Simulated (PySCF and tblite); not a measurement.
The numbers below are computed, except where a source is named.
System: C₄H₆F₂SSe, numbered as in [F:1][CH:2]([F:3])[C@H:4]1[CH2:5][S:6][CH2:7][Se:8]1.

Level: PBE0/pcSseg-1 + D3(BJ) on GFN2-xTB stationary points, with GFN2-xTB thermal terms. Rate constants are transition-state-theory values, counting equivalent paths, without tunnelling. Run with tblite and PySCF.

Spin–orbit effects of heavy atoms on shieldings are missing.

Question: Estimate the barrier and the room-temperature rate of the rotation about the C2–C4 bond (torsion F1–C2–C4–C5 from -177° to -72°, rising).

Answer: The electronic barrier is 5.8 kcal/mol and ΔG‡(298 K) 6.3 kcal/mol, over a C1 saddle with an imaginary mode of 43i cm⁻¹ (GFN2-xTB). With 1 equivalent path, k is 1.4×10⁸ s⁻¹, a mean lifetime of the start of 7.1 ns against this motion. The end lies 3.6 kcal/mol above the start in free energy.

The run behind this (14 atoms in its input) took 90 s on one thread of Arm Neoverse V2, with a peak memory of 1 GiB. The host was shared with other jobs, which can slow a run.
